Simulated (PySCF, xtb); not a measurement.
C5H8O, SMILES C=C1CCOC1.

GFN2-xTB run with xtb at its own geometry gives an orbital gap of 5.04 eV and a dipole moment of 1.60 D.

Geometry optimised at PBE0-D3(BJ)/def2-SVP. The values are those of a single conformer.

What does HF/def2-TZVP in PySCF give? (The exact figures need the calculation; the answer reports its results.)

gap 13.26 eV (levels -9.60 and 3.65 eV), dipole 1.34 D.
